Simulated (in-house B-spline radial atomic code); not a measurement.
Ionisation energies along the 94-electron series, configuration [Rn] 5f8, as differences of self-consistent energies. NIST's values go from ground level to ground level; the uncertainty of those that are theory runs from under 0.1 % in few-electron ions to several per cent in heavy many-electron ones. Computed with a B-spline radial code for spherical atoms: non-relativistic Hartree-Fock, average of the configuration, point nuclei.

For ions that NIST doesn't list, the configuration is carried over from the isoelectronic series.

This level leaves out relativity, spin-orbit splitting included, which matters for heavy ions.

| ion | configuration after | ionisation energy (eV) | IE/(q+1)² (eV) | -ε less Coulomb ΔSCF (eV) | tabulated value (eV) | tabulated kind | computed minus tabulated (eV) |
| --- | --- | --- | --- | --- | --- | --- | --- |
| Cm2+ | [Rn] 5f7 | 27.3 | 3.0326 | 3.1416 | 20.1 | semi-empirical | 7.2 |
| Bk3+ | [Rn] 5f7 | ? | ? | ? | ? | semi-empirical | ? |
| Cf4+ | [Rn] 5f7 | 64.4 | 2.5755 | 2.964 | 51.9 | tabulated theory | 12.5 |
| Es5+ | [Rn] 5f7 | 85.5 | 2.3747 | - | 71 | tabulated theory | 14.5 |
| Fm6+ | [Rn] 5f7 | 108.2 | 2.2072 | - | 93 | tabulated theory | 15.2 |
| Md7+ | [Rn] 5f7 | 132.3 | 2.0673 | - | 115.1 | tabulated theory | 17.2 |
| No8+ | [Rn] 5f7 | 157.9 | 1.9493 | - | 140 | tabulated theory | 17.9 |
| Lr9+ | [Rn] 5f7 | 184.9 | 1.8487 | - | 165 | tabulated theory | 19.9 |
| Rf10+ | [Rn] 5f7 | 213.2 | 1.7621 | - | 193 | tabulated theory | 20.2 |
| Db11+ | [Rn] 5f7 | 242.9 | 1.6867 | - | 220.9 | tabulated theory | 22.0 |
| Sg12+ | [Rn] 5f7 | 273.9 | 1.6205 | - | 251 | tabulated theory | 22.9 |
| Bh13+ | [Rn] 5f7 | 306.1 | 1.5619 | - | 281 | tabulated theory | 25.1 |
| Hs14+ | [Rn] 5f7 | 339.7 | 1.5096 | - | 314 | tabulated theory | 25.7 |
| Mt15+ | [Rn] 5f7 | 374.5 | 1.4627 | - | 346 | tabulated theory | 28.5 |
| Ds16+ | [Rn] 5f7 | ? | ? | ? | ? | tabulated theory | ? |
| Rg17+ | [Rn] 5f7 | 447.7 | 1.3819 | - | - | - | - |
| Cn18+ | [Rn] 5f7 | ? | ? | ? | - | - | - |
| Fl20+ | [Rn] 5f7 | 566.8 | 1.2853 | - | - | - | - |
| Mc21+ | [Rn] 5f7 | 608.9 | 1.258 | - | - | - | - |
| Lv22+ | [Rn] 5f7 | 652.2 | 1.2328 | - | - | - | - |
| Ts23+ | [Rn] 5f7 | 696.6 | 1.2094 | - | - | - | - |
| Og24+ | [Rn] 5f7 | 742.2 | 1.1876 | - | - | - | - |

**Question.** Fill in the row of Bk3+.

**Answer.** ionisation energy (eV): 44.9; IE/(q+1)² (eV): 2.8089; -ε less Coulomb ΔSCF (eV): 3.039; tabulated value (eV): 36; computed minus tabulated (eV): 8.9.

**Question.** Fill in the row of Ds16+.

**Answer.** ionisation energy (eV): 410.5; IE/(q+1)² (eV): 1.4204; tabulated value (eV): 380; computed minus tabulated (eV): 30.5.

**Question.** Fill in the row of Cn18+.

**Answer.** ionisation energy (eV): 486.2; IE/(q+1)² (eV): 1.3469.

Time and hardware: 44 timed runs behind this took 0.08 to 0.2 s of wall time each (median 0.15 s), on one thread (processor not recorded).
